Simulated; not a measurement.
Results of a calculation; reference values are marked as such.
U+, configuration [Rn] 5f4 7s1 (not the ground configuration).

Level of theory: Dirac Kohn-Sham, PBE, spin-unpolarised, spherical densities, finite nucleus; open shells are shared between the two j in proportion to 2j + 1; Fermi nuclear charge, rms radius 5.8571 fm (a radial shooting solver on a logarithmic mesh with Libxc functionals).

Energy parts (hartree):
part                       energy
total                 -28064.6267
kinetic                34315.2764
electron-nucleus      -72365.9947
Hartree                10464.5350
exchange-correlation    -478.4434

Orbitals (lengths in bohr, moments of r in powers of bohr):
| orbital | occ. | eigenvalue (hartree) | <r^4> | small-component weight |
|---|---|---|---|---|
| 1s1/2 | 2 | -4249.980 | 1.964e-07 | 1.27e-01 |
| 2s1/2 | 2 | -793.8643 | 0.00002664 | 3.00e-02 |
| 2p1/2 | 2 | -766.3352 | 0.00001520 | 3.02e-02 |
| 2p3/2 | 4 | -625.7056 | 0.00002871 | 2.55e-02 |
| 3s1/2 | 2 | -200.4447 | 0.0009472 | 1.03e-02 |
| 3p1/2 | 2 | -187.7391 | 0.0008020 | 1.03e-02 |
| 3p3/2 | 4 | -155.3394 | 0.001275 | 8.89e-03 |
| 3d3/2 | 4 | -134.9064 | 0.0008070 | 8.79e-03 |
| 3d5/2 | 6 | -128.3300 | 0.0009216 | 8.44e-03 |
| 4s1/2 | 2 | -51.11590 | 0.01924 | 3.73e-03 |
| 4p1/2 | 2 | -45.35434 | 0.01957 | 3.64e-03 |
| 4p3/2 | 4 | -36.90904 | 0.02983 | 3.11e-03 |
| 4d3/2 | 4 | -27.64929 | 0.03136 | 2.90e-03 |
| 4d5/2 | 6 | -26.09536 | 0.03525 | 2.77e-03 |
| 4f5/2 | 6 | -13.92872 | 0.03778 | 2.43e-03 |
| 4f7/2 | 8 | -13.52399 | 0.03999 | 2.38e-03 |
| 5s1/2 | 2 | -11.39922 | 0.3502 | 1.20e-03 |
| 5p1/2 | 2 | -9.15938 | 0.4215 | 1.10e-03 |
| 5p3/2 | 4 | -7.16678 | 0.6501 | 9.22e-04 |
| 5d3/2 | 4 | -3.87532 | 1.125 | 7.28e-04 |
| 5d5/2 | 6 | -3.58091 | 1.284 | 6.88e-04 |
| 5f5/2 | 1.71429 | -0.25547 | 26.74 | 2.72e-04 |
| 5f7/2 | 2.28571 | -0.22772 | 34.14 | 2.56e-04 |
| 6s1/2 | 2 | -1.87037 | 8.875 | 2.83e-04 |
| 6p1/2 | 2 | -1.23545 | 14.87 | 2.23e-04 |
| 6p3/2 | 4 | -0.92380 | 26.24 | 1.69e-04 |
| 6d3/2 | 0 | -0.26542 | 212.8 | 6.40e-05 |
| 6d5/2 | 0 | -0.24709 | 260.4 | 5.72e-05 |
| 7s1/2 | 1 | -0.31976 | 425.9 | 4.06e-05 |
| 7p1/2 | 0 | -0.20873 | 1000 | 2.59e-05 |
| 7p3/2 | 0 | -0.17795 | 1571 | 2.10e-05 |

The highest occupied level is 5f7/2 at -6.197 eV. The configuration is held as typed, so some empty levels lie below it. Summed over all electrons, <r^2> = 77.04 bohr^2, which gives a Langevin (diamagnetic) susceptibility term of -61 x 10^-6 cm^3/mol.

Run time: the calculation behind this took 0.3 s of wall time on one thread (processor not recorded).
